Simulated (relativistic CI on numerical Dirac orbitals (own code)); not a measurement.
**Line list: Electric-dipole lines, Rn54+**

These numbers are calculated, not measured: Dirac-Coulomb-Breit CI, separate exchange-only KLI orbitals for each configuration, QED by a radiative potential, unscaled Slater integrals (own radial code, finite nucleus).

CI space (outside the closed core [Ar] 3d10): 4s²4p², 4s4p³, 4s²4p4d, 4p⁴, 4s²4d², 4s²4p4f, 4s4p²4d, 4s²4f², 4s4p²4f, 4p²4d², 4s²4d4f, 4p³4d, 4s4p4d², 4p²4f², 4p³4f, 4s4p4d4f. Levels of other configurations are missing.

| λ vac (Å) | Lower | Upper | A (s⁻¹) | gf | Branching (%) |
| --- | --- | --- | --- | --- | --- |
| 28.197 | 4s²4p4d ³F°2 [6] | 4s²4d² ³F2 [72] | 3.30e+12 | 1.96e+00 | 42.8 |
| 28.634 | 4s4p²4d ³D1 [12] | 4s4p4d² ⁵F°1 [103] | 5.40e+12 | 1.99e+00 | 94.3 |
| 28.703 | 4s4p²4d ³D2 [13] | 4s4p4d² ³D°2 [107] | 5.44e+12 | 3.36e+00 | 88.5 |
| 28.747 | 4s²4p² ³P0 [1] | 4s²4p4d ³D°1 [8] | 5.05e+12 | 1.88e+00 | 99.6 |
| 28.763 | 4s4p³ ³D°1 [5] | 4s4p²4d ³F2 [51] | 2.92e+12 | 1.81e+00 | 48.6 |
| 28.843 | 4s²4p² ³P1 [2] | 4s²4p4d ³P°1 [24] | 3.33e+12 | 1.24e+00 | 86.6 |
| 28.991 | 4s²4p² ³P1 [2] | 4s²4p4d ³D°2 [22] | 1.84e+12 | 1.16e+00 | 40.9 |
| 29.047 | 4s4p³ ³P°2 [4] | 4s4p²4d ³D2 [44] | 3.84e+12 | 2.43e+00 | 94.3 |
| 29.077 | 4s²4p4f ³G4 [32] | 4s²4d4f ³H°5 [197] | 2.92e+12 | 4.08e+00 | 91.3 |
| 29.151 | 4s4p³ ³D°1 [5] | 4s4p²4d ³D1 [49] | 4.23e+12 | 1.62e+00 | 78.7 |
| 29.175 | 4s4p³ ³D°3 [15] | 4s4p²4d ³F4 [108] | 2.47e+12 | 2.83e+00 | 63.4 |
| 29.183 | 4s4p³ ³P°2 [4] | 4s4p²4d ³D3 [42] | 3.10e+12 | 2.77e+00 | 91.1 |
| 29.217 | 4s²4p² ¹D2 [3] | 4s²4p4d ³F°3 [23] | 3.19e+12 | 2.85e+00 | 100.0 |
| 29.289 | 4s²4p4f ³G3 [28] | 4s²4d4f ³H°4 [186] | 3.45e+12 | 4.00e+00 | 95.1 |
| 29.363 | 4s²4p² ¹D2 [3] | 4s²4p4d ³D°2 [22] | 2.65e+12 | 1.71e+00 | 59.0 |
| 29.536 | 4s²4p4d ³F°3 [11] | 4s²4d² ¹G4 [75] | 2.63e+12 | 3.10e+00 | 95.7 |
| 29.889 | 4s²4p4d ³D°1 [8] | 4s²4d² ³F2 [72] | 4.34e+12 | 2.91e+00 | 56.4 |
| 33.467 | 4s²4p² ³P2 [7] | 4s4p³ ¹P°1 [55] | 3.02e+12 | 1.52e+00 | 68.2 |
| 33.807 | 4s²4p4d ³F°4 [26] | 4s4p²4d ³F4 [155] | 2.42e+12 | 3.74e+00 | 65.6 |
| 34.108 | 4s²4p4d ³F°3 [23] | 4s4p²4d ³F3 [119] | 2.80e+12 | 3.42e+00 | 42.1 |
| 34.159 | 4s²4p4d ³F°2 [6] | 4s4p²4d ³G3 [46] | 2.38e+12 | 2.91e+00 | 86.6 |
| 34.484 | 4s²4p² ¹D2 [3] | 4s4p³ ¹D°2 [18] | 2.20e+12 | 1.96e+00 | 97.8 |
| 34.649 | 4s²4p4d ³D°1 [8] | 4s4p²4d ³F2 [51] | 2.38e+12 | 2.15e+00 | 39.7 |
| 35.255 | 4s²4p4d ³P°2 [10] | 4s4p²4d ³D3 [62] | 1.76e+12 | 2.29e+00 | 73.4 |
| 35.365 | 4s²4p² ³P2 [7] | 4s4p³ ³P°2 [48] | 2.07e+12 | 1.94e+00 | 99.7 |
| 47.247 | 4s²4p² ³P2 [7] | 4s²4p4d ³D°3 [30] | 1.35e+12 | 3.17e+00 | 98.2 |
| 48.884 | 4s²4p² ³P1 [2] | 4s²4p4d ³P°2 [10] | 5.74e+11 | 1.03e+00 | 87.7 |
| 49.214 | 4s4p³ ³P°2 [4] | 4s4p²4d ³D3 [20] | 4.72e+11 | 1.20e+00 | 90.5 |
| 49.734 | 4s²4p² ¹D2 [3] | 4s²4p4d ³F°3 [11] | 4.71e+11 | 1.22e+00 | 100.0 |
| 50.151 | 4s²4p4d ³D°3 [30] | 4s²4d² ³F4 [94] | 1.24e+12 | 4.21e+00 | 76.3 |

Terms are leading LS components. Brackets give the number of a level in order of energy, since labels repeat. The list gives strong lines, with weight on those to low levels, without lines whose two gauges differ by over a factor of 2.5, among the lowest 200 of 878 levels, so that lines to higher ones, which can be the strongest, are missing. Levels whose partners in the same complex of configurations lie outside the list can be far off, and so can their lines. Rates are taken at the computed energies, electric ones in the length gauge.

At this charge energies of transitions that change n are usually good to better than 1 %, and those within a shell (Δn = 0) to a few per cent.

(1) From the table, what is the radiative lifetime of 4s²4d² ³F2?

## Answers

(1) The listed rates from this level add up to about 7.64e+12 s⁻¹, 99 % of its decay; with all channels τ = 1.30e-13 s.

LS names give the leading component of a level, which can be under half, so a name can repeat, a term be missing and a line seem to break the LS rules.

Run time: the calculation behind this took 1.3 s of wall time on one thread (processor not recorded).
